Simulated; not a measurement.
`CCB(C)S` + `[CH3][Ge]([OH])([OH])[Cl]` → `C[O][Ge]([CH3])([OH])[Cl]` + `CB(C)S`  (substitution at a C–C bond)

Program: an electronic-structure code. Geometries: PBE0-D4/def2-TZVP. ΔE: electronic, gas phase. CCSD(T)/CBS is the MP2 limit (def2-TZVPP, def2-QZVPP) plus CCSD(T) − MP2 in def2-TZVPP, frozen cores. For Ge outer-core shells are correlated without core-valence functions, which leaves a few kJ/mol of doubt a bond. Scalar relativity is left out up to krypton. Each species was taken in one conformer, which may not be the lowest.

`CCB(C)S`:

Z-matrix (Å, degrees):
```
C
C 1 1.520
H 1 1.094 2 111.5
H 1 1.093 2 111.7 3 119.9
H 1 1.094 2 111.5 3 -120.3
B 2 1.572 1 119.8 3 59.7
H 2 1.099 1 110.1 3 -64.3
H 2 1.100 1 109.8 3 -177.6
S 6 1.794 2 123.7 1 3.8
C 6 1.570 2 120.2 1 -175.7
H 9 1.344 6 99.4 2 -1.2
H 10 1.097 6 108.8 2 69.9
H 10 1.095 6 111.0 2 -46.1
H 10 1.091 6 114.9 2 -169.7
```

`[CH3][Ge]([OH])([OH])[Cl]`:

Cartesian coordinates in Å:
```
C 0.530 0.442 1.361
Ge -0.231 -0.164 -0.294
O -1.279 1.106 -0.912
O 0.963 -0.554 -1.536
Cl -1.376 -1.980 -0.024
H -0.270 0.736 2.041
H 1.172 1.299 1.162
H 1.116 -0.358 1.812
H -1.557 0.952 -1.819
H 0.931 -1.479 -1.791
```

`C[O][Ge]([CH3])([OH])[Cl]`:

Z-matrix (Å, degrees):
```
C
O 1 1.412
H 1 1.096 2 111.6
H 1 1.092 2 107.7 3 -118.9
H 1 1.096 2 111.7 3 122.1
Ge 2 1.758 1 120.5 3 -63.6
O 6 1.766 2 110.1 1 -54.0
C 6 1.918 2 108.4 1 -176.9
Cl 6 2.165 2 107.8 1 60.4
H 7 0.960 6 112.5 2 101.5
H 8 1.090 6 108.9 2 66.3
H 8 1.089 6 109.7 2 -173.8
H 8 1.089 6 109.4 2 -53.3
```

`CB(C)S`:

Z-matrix (Å, degrees):
```
C
B 1 1.567
H 1 1.094 2 111.4
H 1 1.098 2 108.1 3 -115.7
H 1 1.091 2 115.1 3 124.3
C 2 1.568 1 121.3 3 40.5
S 2 1.796 1 122.3 3 -140.4
H 6 1.095 2 110.6 1 47.8
H 6 1.091 2 115.2 1 171.3
H 6 1.097 2 108.8 1 -67.8
H 7 1.344 2 99.1 1 2.1
```

```json
{"species": "`CCB(C)S`", "CCSD(T)/CBS(def2) energy (Eh)": "-542.19731"}
{"species": "`[CH3][Ge]([OH])([OH])[Cl]`", "CCSD(T)/CBS(def2) energy (Eh)": "-2727.42264"}
{"species": "`C[O][Ge]([CH3])([OH])[Cl]`", "CCSD(T)/CBS(def2) energy (Eh)": "-2766.66290"}
{"species": "`CB(C)S`", "CCSD(T)/CBS(def2) energy (Eh)": "-502.93918"}
```

**Question.** Work out ΔE.

**Answer.** ΔE = (-2766.66290) + (-502.93918) − (-542.19731) − (-2727.42264) = 0.01787 Eh = +46.9 kJ/mol.

Largest T1 diagnostic among the species: 0.012.

In def2-TZVPP, CCSD(T) changes the Hartree–Fock value by +10.4 kJ/mol (the triples alone add +0.6 kJ/mol) and MP2 changes it by +15.3 kJ/mol.

Wall times of runs on species here (10 to 14 atoms): PBE0-D4/def2-TZVPP single point (4 runs), 3.9 to 7.5 s each on 2 to 4 threads, plus one NVIDIA H100 GPU for one of the runs; MP2/def2-QZVPP single point (4 runs), 6 to 37 s each on 2 to 4 threads, plus one NVIDIA H100 GPU for one of the runs; PBE0-D4/def2-TZVP relaxation (4 runs), 29 to 51 s each on 2 to 4 threads, plus one NVIDIA H100 GPU for one of the runs; PBE0-D4/def2-TZVP vibrational analysis (3 runs), 2.7 to 4.1 min each on 2 to 4 threads; CCSD(T)/def2-TZVPP single point (4 runs), 9 s to 5.3 min each on 2 to 4 threads, plus one NVIDIA H100 GPU for one of the runs. They ran on AMD EPYC 7R13 or Arm Neoverse V1 (where recorded). Some hosts and some GPUs were shared with other jobs. The program was a development build.
